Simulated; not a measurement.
Species: At63+. Configuration: [Ar] 3d4.

All-electron calculation, scalar-relativistic Kohn-Sham, r2SCAN, spin-polarised, spherical densities, finite nucleus; open shells are filled with parallel spins first (spin-orbit coupling, left out, can overturn this in heavy ions); meta-GGA in the generalised Kohn-Sham scheme; Fermi nuclear charge, rms radius 5.5391 fm. Program: a radial shooting solver on a logarithmic mesh with Libxc functionals.

Energy parts (eV):
part                       energy
total                  -511076.70
kinetic                 597090.44
electron-nucleus      -1164436.51
Hartree                  62829.92
exchange-correlation     -6560.55

Orbitals (lengths in bohr, moments of r in powers of bohr):
orbital,occ.,eigenvalue (eV),<1/r>
1s up,1,-100591.2,107.2
1s down,1,-100591.1,107.2
2s up,1,-21949.96,25.36
2s down,1,-21917.26,25.40
2p up,3,-19359.84,21.97
2p down,3,-19333.13,22.00
3s up,1,-8322.482,9.879
3s down,1,-8286.641,9.839
3p up,3,-7570.727,8.913
3p down,3,-7534.435,8.877
3d up,4,-6936.049,8.336
3d down,0,-6888.271,8.316

The highest occupied level is 3d up at -6936.0 eV. The electron density at the nucleus is 3.787e+06 e/bohr^3 (large components only). Summed over all electrons, <r^2> = 0.3615 bohr^2, which gives a Langevin (diamagnetic) susceptibility term of -0.286 x 10^-6 cm^3/mol. For comparison, the ionisation energy in NIST's Atomic Spectra Database is 7068 eV (theoretical). In exact Kohn-Sham theory the highest level is minus the ionisation energy, but local and semilocal functionals leave it too shallow, through self-interaction and a potential that decays too fast; potentials with the right tail come closer. Spin moment in Bohr magnetons: 4.

The calculation behind this took 0.15 s of wall time on one thread (processor not recorded).
